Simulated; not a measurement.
`O=CN[SiH2]O` → `NC=O` + `O[SiH]`  (silylene formation by 1,1-elimination)

Gas-phase electronic energies from the program, PBE0-D4/def2-TZVP geometries. CBS: MP2 limit from def2 TZ/QZ plus the TZ coupled-cluster correction, frozen cores. This one scheme is used for every species. Functionals use def2-TZVPP. B3LYP here is the variant with VWN-RPA as its local correlation; programs differ in this. One conformer a species, not always the lowest.

`O=CN[SiH2]O`:

```xyz
10

O    -0.211   -1.085    1.512
C    -1.005   -1.002    0.597
N    -0.844   -0.128   -0.423
Si    0.568    0.927   -0.377
O     1.953    0.071   -0.267
H    -1.906   -1.637    0.541
H    -1.519   -0.154   -1.171
H     0.573    1.630   -1.678
H     0.395    1.867    0.753
H     1.996   -0.489    0.514
```

`NC=O`:

Z-matrix (Å, degrees):
```
N
C 1 1.351
H 1 1.003 2 121.3
H 1 1.006 2 119.3 3 -180.0
O 2 1.206 1 125.0 3 180.0
H 2 1.107 1 112.3 3 -0.0
```

`O[SiH]`:

```xyz
4

O     0.121   -0.767   -0.012
Si   -0.433    0.783    0.177
H    -0.464   -1.441    0.346
H     0.776    1.425   -0.511
```

**Question.** Is it downhill or uphill in electronic energy at CCSD(T)/CBS, and by how much? (Best estimate.)

**Answer.** The calculation gave: Uphill: ΔE = +261.4 kJ/mol.

**Question.** What do these levels give: r2SCAN-D4, PBE0-D4, B3LYP-D4, ωB97X-V, ωB97M-V, B2PLYP, PBE, HF/def2-TZVPP, CCSD/def2-TZVPP, CCSD(T)/def2-TZVPP, MP2/def2-QZVPP, CCSD/CBS(def2)? (Estimate.)

**Answer.** The calculation gave: r2SCAN-D4 271.5, PBE0-D4 260.5, B3LYP-D4 249.4, ωB97X-V 265.9, ωB97M-V 252.2, B2PLYP 250.2, PBE 233.4, HF/def2-TZVPP 255.3, CCSD/def2-TZVPP 254.6, CCSD(T)/def2-TZVPP 256.2, MP2/def2-QZVPP 276.4, CCSD/CBS(def2) 259.8 kJ/mol.

Largest T1 diagnostic among the species: 0.016.

The D4 term adds +15.8 kJ/mol with B3LYP and +8.4 kJ/mol with PBE0; it sums over pairs of atoms, weighted by their polarisabilities, and B3LYP, whose exchange is more repulsive, gets the larger term. From PBE to PBE0 (25 % exact exchange), in def2-TZVPP and without D4, ΔE moves by +18.6 kJ/mol.

Wall-clock times of runs on species here (4 to 10 atoms): PBE0-D4/def2-TZVPP single point (3 runs), 0.3 to 3.7 s each; r2SCAN-D4/def2-TZVPP single point (3 runs), 0.55 to 7 s each; B97M-V/def2-TZVPP single point (2 runs), 0.85 to 1.1 s each; CCSD(T)/def2-TZVPP single point (3 runs), 1 s to 3 min each; PBE0-D4/def2-TZVP vibrational analysis (2 runs), 6 to 7 s each; MP2/def2-QZVPP single point, 28 s. They ran on 4 threads of various AMD EPYC and Arm Neoverse processors. The hosts were shared, and the program was a development build.
